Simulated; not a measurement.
Results of a calculation; reference values are marked as such.
Species: the praseodymium ion Pr+. Configuration: [Xe] 4f3 6s1. Level of theory: scalar-relativistic Kohn-Sham, r2SCAN, spin-polarised, spherical densities, finite nucleus; open shells are filled with parallel spins first (spin-orbit coupling, left out, can overturn this in heavy ions); meta-GGA in the generalised Kohn-Sham scheme; Fermi nuclear charge, rms radius 4.8919 fm (a radial shooting solver on a logarithmic mesh with Libxc functionals).

Unscreened Slater integrals over Kohn-Sham orbitals (cm^-1). They are taken over the spin-up orbitals.

integral    value
F0(4f,4f)  181460
F2(4f,4f)   82139
F4(4f,4f)   50782
F6(4f,4f)   36328
F0(4f,6s)   61999
G3(4f,6s)  3153.3
F0(4f,5p)  129920
F2(4f,5p)   49190
G2(4f,5p)   30448
G4(4f,5p)   22505
F0(4f,5s)  144780
G3(4f,5s)   32835
F0(6s,6s)   48510
F0(6s,5p)   59810
G1(6s,5p)  4580.7
F0(6s,5s)   60729
G0(6s,5s)  2500.7
F0(5p,5p)  112790
F2(5p,5p)   60719
F0(5p,5s)  120720
G1(5p,5s)   80735
F0(5s,5s)  131080

Derived for the open shells (J is the average intra-shell exchange parameter used in DFT+U). 4f: F4/F2 = 0.618, F6/F2 = 0.442, J = (286 F2 + 195 F4 + 250 F6)/6435 = 6601 cm^-1.

Time and hardware: the run behind this needed 0.31 s of wall time on one thread (processor not recorded).
